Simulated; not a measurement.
All-electron atom: Og I in [Rn] 5f14 6d10 7s2 7p6 (a chosen configuration; the ground configuration is not known).

Method: scalar-relativistic Kohn-Sham, exchange-only LDA, spin-polarised, spherical densities, point nucleus; computed with a radial shooting solver on a logarithmic mesh with Libxc functionals.

Energy parts (hartree):
total: -54452.1534
kinetic: 79081.4268
electron-nucleus: -151653.8830
Hartree: 18841.6916
exchange: -721.3889

Orbitals (lengths in bohr, moments of r in powers of bohr; r(max) is where P^2 peaks):
| orbital | occ. | eigenvalue (hartree) | r(max) |
|---|---|---|---|
| 1s | 2 | -8300.937 | 0.004355 |
| 2s | 2 | -1741.099 | 0.03022 |
| 2p | 6 | -1231.520 | 0.02962 |
| 3s | 2 | -472.4688 | 0.08902 |
| 3p | 6 | -338.0311 | 0.1007 |
| 3d | 10 | -269.5145 | 0.08396 |
| 4s | 2 | -139.1002 | 0.1983 |
| 4p | 6 | -95.90823 | 0.2293 |
| 4d | 10 | -69.93251 | 0.2326 |
| 4f | 14 | -46.91075 | 0.1949 |
| 5s | 2 | -38.54609 | 0.3928 |
| 5p | 6 | -23.97800 | 0.4620 |
| 5d | 10 | -14.30356 | 0.5066 |
| 6s | 2 | -8.28155 | 0.7603 |
| 5f | 14 | -5.61885 | 0.5460 |
| 6p | 6 | -4.06108 | 0.9352 |
| 6d | 10 | -1.27630 | 1.149 |
| 7s | 2 | -1.01370 | 1.600 |
| 7p | 6 | -0.22634 | 2.270 |

The highest occupied level is 7p at -6.159 eV. Summed over all electrons, <r^2> = 99.01 bohr^2, which gives a Langevin (diamagnetic) susceptibility term of -78.4 x 10^-6 cm^3/mol.

The run behind this needed 0.55 s on one thread (processor not recorded).
